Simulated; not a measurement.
Reactions of C3H10OSi (`CCOC[SiH3]`).

Computed with an electronic-structure code on PBE0-D4/def2-TZVP structures; ΔE is electronic, products minus reactants. CCSD(T)/CBS adds triple-zeta CCSD(T) − MP2 to the extrapolated MP2 energy (def2 sets, frozen cores). This one scheme is used for every species, atoms too. For atomizations the MP2-based limit and the directly extrapolated one differ by several kJ/mol either way, and by 10 to 25 for some Ge, Se and Sn compounds, so smaller differences from it don't rank the levels. DFT in def2-TZVPP. No spin–orbit coupling; open shells (•) take unrestricted orbitals. Spin–orbit coupling would lower the free atoms: a little for C, O, Si. Bonds to Zn are less sure, by a few kJ/mol each and by 10 to 20 or more in all where they break to atoms, as the def2 sets lack core-valence functions. Scalar relativity is left out up to krypton. One conformer a species, not always the lowest.

| reaction | ωB97X-V (eV) | CCSD(T)/CBS(def2) (eV) |
| --- | --- | --- |
| `CCOC[SiH3]` + `CB(F)F` → `FB(F)[SiH3]` + `CCOCC` | 0.50 | 0.53 |
| `CCOC[SiH3]` → `COCC[SiH3]` | -0.12 | -0.13 |
| `CCOC[SiH3]` → `[CH2]OCC`• + `[SiH3]`• | 3.51 | 3.53 |
| `CCOC[SiH3]` → `CCOC` + `[SiH2]` | 2.34 | 2.23 |
| `CCOC[SiH3]` → 3 C• + 10 H• + O• + Si• | 56.61 | 56.45 |
| `CCOC[SiH3]` + `N[SiH](O)CCl` → `O[SiH]([SiH3])CCl` + `CCOCN` | 0.96 | 1.03 |
| `CCOC[SiH3]` + `CNC(O)(O)F` → `OC(O)(F)N[SiH3]` + `CCOCC` | -1.02 | -1.06 |
| `CCOC[SiH3]` → `OCCC[SiH3]` | -0.46 | -0.52 |
| `CCOC[SiH3]` + `[NH2][Zn][OH]` → `[NH2][Zn][O][SiH3]` + `CCOC` | -1.33 | -1.34 |
| `CCOC[SiH3]` + `C#C[SiH3]` → `C#C[SiH2]C[SiH3]` + `CCO` | -1.03 | -1.12 |

Largest T1 diagnostic: 0.017, for `[NH2][Zn][OH]`.

Wall-clock times of runs on species here (3 to 15 atoms): PBE0-D4/def2-TZVPP single point (20 runs), 0.25 to 4.5 s each; wB97X-V/def2-TZVPP single point (20 runs), 0.7 to 14 s each; PBE0-D4/def2-TZVP relaxation (20 runs), 1.3 s to 2.1 min each; PBE0-D4/def2-TZVP vibrational analysis (14 runs), 0.9 s to 5.2 min each; CCSD(T)/def2-TZVPP single point (18 runs), 0.35 s to 15 min each. They ran on 2 to 4 threads of various AMD EPYC, Arm Neoverse and Intel Xeon processors (where recorded). Some hosts were shared with other jobs. The program was a development build.
